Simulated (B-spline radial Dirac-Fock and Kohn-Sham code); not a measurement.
**The Po-like isoelectronic sequence (84 electrons), Z = 95 to 103**

The computed values come from a radial atomic solver: relaxed Dirac-Fock hole states (ΔSCF) with Breit and QED corrections and a finite nucleus. Binding energies in eV, tabulated ground configurations. Correlation and solid-state effects are left out.

```tsv
ion	configuration	2p1/2	4f5/2	4f7/2	5p1/2	outermost level	NIST ionisation energy
Am¹¹⁺	[Xe] 4f14 5d10 5f2 6s2 6p2	23143.0	653.9	640.8	485.3	172.9 (5f)	184 ± 9
Cm¹²⁺	[Xe] 4f14 5d10 5f2 6s2 6p2	23873.8	708.0	694.0	527.0	196.7 (6p)	–
Bk¹³⁺	[Xe] 4f14 5d10 5f2 6s2 6p2	24623.8	764.0	749.1	570.4	219.1 (6p)	240 ± 12
Cf¹⁴⁺	[Xe] 4f14 5d10 5f3 6s2 6p1	?	?	?	?	?	?
Es¹⁵⁺	[Xe] 4f14 5d10 5f4 6s2	26170.8	866.8	849.9	649.5	275.0 (5f)	294 ± 15
Fm¹⁶⁺	[Xe] 4f14 5d10 5f4 6s2	26981.9	927.6	909.6	697.3	305.5 (5f)	326 ± 16
Md¹⁷⁺	[Xe] 4f14 5d10 5f4 6s2	27815.0	990.1	971.0	746.9	337.2 (5f)	360 ± 17
No¹⁸⁺	[Xe] 4f14 5d10 5f4 6s2	28670.9	1054.5	1034.2	798.2	370.2 (5f)	394 ± 20
Lr¹⁹⁺	[Xe] 4f14 5d10 5f4 6s2	29550.3	1120.7	1099.1	851.3	404.3 (5f)	431 ± 21
```

Task: Fill in the row of Cf¹⁴⁺.

Result: 2p1/2 25387.3, 4f5/2 814.8, 4f7/2 798.9, 5p1/2 609.3, outermost 240.0 (6p), NIST 265 ± 14 eV.

NIST's values are for the lowest levels; a dash marks a value that is missing or belongs to another shell. Their kind here: theoretical. Where a p, d or f shell is open in either ion the computed value averages over both j values and all terms, while the table refers to the lowest levels; that difference holds spin-orbit splitting (largest in heavy or highly charged ions), term energies where several electrons share open shells, and correlation, and it can reach 10 % or more.
